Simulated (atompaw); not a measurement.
**P (Z = 15): variants of one PAW (atompaw) potential**

Base potential:

atompaw 4.2.0.5 input, output lines left out:

```
P 15
GGA-PBESOL scalarrelativistic loggrid 1500 logderivrange -3 5 201
3 3 0 0 0 0
3 1 3
0 0 0
c
c
v
c
v
1
1.75 1.70 1.60 1.35
y
2
n
y
2.25
n
custom rrkj gramschmidtortho sinc
2 1 troulliermartins
1.75
1.75
1.75
1.50
```

Cutoffs, loose and tight: the cutoffs (Ry, on a coarse ladder) from which the occupation-weighted sum of valence levels, in a spherical-Bessel basis at the reference potential, stays within 10 and 1 mRy of its value at 400 Ry. They see the waves, projectors and local potential, not the compensation charge or the core. A dash means not determined.

A true bound ghost makes a file unfit for plane-wave use even where its test errors are small: the radial tests pick states by their node count and pass the ghost by.

| change | outcome | cutoff, loose | cutoff, tight | bound ghosts |
| --- | --- | --- | --- | --- |
| base | generated | 12 Ry | 21 Ry | none |
| all radii scaled by about 0.88 (s 1.54, p 1.54 bohr); local potential troulliermartins scheme with l = 2 at 1 Ry, radius 1.42 bohr; augmentation sinc compensation charge, radius 1.50 bohr; PAW radius 1.54 bohr; waves and projectors: custom rrkj gramschmidtortho; core correction smooth core density matched at 1.20 bohr | generated | 12 Ry | 21 Ry | none |
| local potential troulliermartins scheme with l = 2 at 1 Ry, radius 0.90 bohr | generated | 12 Ry | 21 Ry | s |
| wave 3s channel at 2 Ry: rc 1.75 bohr becomes 3s channel at 2 Ry: rc 1.74 bohr | generated | 12 Ry | 21 Ry | none |
| augmentation gaussian compensation charge, radius 1.70 bohr; PAW radius 1.75 bohr; waves and projectors: custom rrkj gramschmidtortho | generated, no UPF (negative core plus compensation charge) | 12 Ry | 21 Ry | none |
| augmentation sinc compensation charge, radius 1.16 bohr; PAW radius 1.75 bohr; waves and projectors: custom rrkj gramschmidtortho | generated, no UPF (negative core plus compensation charge) | 12 Ry | 21 Ry | none |
| augmentation sinc compensation charge, radius 1.70 bohr; PAW radius 1.75 bohr; waves and projectors: custom polynom2 7 10 vanderbiltortho | failed: atompaw: The overlap operator has at least one negative eigenvalue! | – | – | – |
| non-relativistic | generated | 12 Ry | 21 Ry | none |
| reference 3s2 3p1 | generated | 12 Ry | 21 Ry | none |
| core correction smooth core density matched at 1.10 bohr | generated | 12 Ry | 21 Ry | none |
| wave 3s channel at 2 Ry: rc 1.75 bohr becomes 3s channel at -0.71 Ry: rc 1.75 bohr | generated | 12 Ry | 21 Ry | none |
| wave 3s channel at 2 Ry: rc 1.75 bohr becomes 3s channel at 2 Ry: rc 1.02 bohr | failed: atompaw: The overlap operator has at least one negative eigenvalue! | – | – | – |

**Question.** What comes out with this change to the base: functional LDA (PW92)?

**Answer.** outcome: generated; cutoff, loose: 15 Ry; cutoff, tight: 25 Ry; bound ghosts: none.

Timing: 13 timed runs behind this (2 unconverged or failed) lasted 0.5 to 2.2 s of wall time each (median 2.1 s), on one thread (processor not recorded).
